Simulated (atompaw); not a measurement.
Building the PAW (atompaw) potential for Be (PBE, scalar-relativistic).

- Element: beryllium (Be)
- Generator: atompaw 4.2.0.5
- Type: PAW
- Functional: PBE
- Relativity: scalar-relativistic
- Frozen core: [He]
- Valence charge: 2
- Reference configuration: 2s1.75 2p0 (charge +0.25)
- Partial waves: 2s (bound); 2s channel at 0.8 Ry; 2p (bound, empty); 2p channel at 0.05 Ry
- Local potential: troulliermartins scheme with l = 2 at -0.5 Ry, radius 2.10 bohr
- Core correction: smooth core density matched at 1.45 bohr
- Augmentation charge: sinc compensation charge, radius 2.10 bohr; PAW radius 2.80 bohr; waves and projectors: bloechl

All-electron outer shells of the reference configuration (PBE, scalar-relativistic, ld1.x):

```json
{"shell": "1s", "level (eV)": "-108.80", "outermost node (bohr)": "–", "outermost maximum (bohr)": "0.27"}
{"shell": "2s", "level (eV)": "-7.50", "outermost node (bohr)": "0.59", "outermost maximum (bohr)": "1.99"}
{"shell": "2p", "level (eV)": "-3.78", "outermost node (bohr)": "–", "outermost maximum (bohr)": "2.17"}
```

Task: Estimate the cutoffs (Ry, on a coarse ladder) from which the occupation-weighted sum of valence levels, in a spherical-Bessel basis at the reference potential, stays within 10 and 1 mRy of its value at 400 Ry.

Result: 6 Ry and 10 Ry.

Task: Does the potential have ghost states?

Result: No extra level below or beside the all-electron valence levels (s, p, d, f tested). The logarithmic derivative shows an extra or strongly shifted pseudo pole above the reference energy (p near 1.55 Ry).

Task: Is the overlap operator S = 1 + Σ q|β⟩⟨β| positive definite (Bessel basis up to 400 Ry)?

Result: Barely: its lowest eigenvalue is 0.015 (p channel).

Cost: the atompaw run behind this took 0.34 s of wall time on one thread (processor not recorded).
